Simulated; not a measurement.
Reading a saddle point

A first-order saddle point of CH₉F₃OSi₂, singlet, PBE0-D4/def2-TZVP, with one imaginary mode of 1199i cm⁻¹:

```tsv
atom	x (Å)	y (Å)	z (Å)
Si1	-0.5967	0.4900	-0.3143
Si2	1.4710	-0.5851	-1.4744
F3	-1.9500	0.3690	-1.1634
F4	0.0940	1.6528	-1.2261
C5	-0.7925	1.3554	1.3072
H6	-0.1404	-1.4241	0.9818
O7	-0.9550	-1.2722	0.3075
H8	1.0579	-0.5221	0.2294
F9	1.0887	-1.1339	1.3638
H10	2.5325	0.4138	-1.7134
H11	2.0221	-1.9534	-1.3142
H12	0.4787	-0.6121	-2.5818
H13	-1.5865	0.9181	1.9157
H14	-1.0256	2.4055	1.1208
H15	0.1340	1.3043	1.8816
H16	-1.8323	-1.4061	0.6799
```

Computed with an electronic-structure code (basis: def2-TZVPP and def2-QZVPP); correlated methods freeze the cores. Extrapolation: Hartree–Fock as exp(−7.88 √X), correlation as X^−2.97.

(1) Which contacts change along the imaginary mode, and what lies on either side? (Judge from chemistry; the calculation decides.)

(2) Which side is lower, and how far does the saddle lie above each? (Judge from chemistry; the value comes from the calculation.)

The T1 diagnostic stays at or below 0.013.

Answers

(1) By the calculation: The step is CH₆F₂Si₂ ([CH3][Si]([F])([F])[SiH3]) + H₂O + HF → CH₄F₂OSi ([CH3][Si]([OH])([F])[F]) + SiH₄ + HF, with the molecules in contact on both sides. Shortening one way: Si1–O7, Si2–H8, H6–F9; lengthening the same way: Si1–Si2, H6–O7, H8–F9.
```
   pair  one side (Å)  saddle (Å)  other side (Å)
 Si1–O7          3.00        1.90            1.64
 Si2–H8          2.92        1.75            1.48
  H6–F9          2.21        1.32            0.94
Si1–Si2          2.35        2.60            4.37
  H6–O7          0.96        1.07            1.68
  H8–F9          0.93        1.29            3.06
```

(2) By the calculation: The side with Si1–O7, Si2–H8, H6–F9 short is lower by 1.415 eV; the saddle lies 3.203 eV above it and 1.787 eV above the other (CCSD(T) at an estimated basis limit (MP2 extrapolated from triple and quadruple zeta, plus CCSD(T) − MP2 in triple zeta); electronic energies).

Labels in which every atom is bracketed show which atoms are joined, not bond orders.

For scale, one of the runs: CCSD(T)/def2-TZVPP, 365 basis functions, launched by `dft run in.yaml --threads 4 --pin off --events-out ev --progress --plain --max-ram 46080MiB --backend cuda --devices 0, --max-vram 37GiB`. The run took 18 s on 4 CPU threads of an AMD EPYC 7R13 and a share of one NVIDIA H100 (shared host), with 0.9 GiB of host memory at its peak.
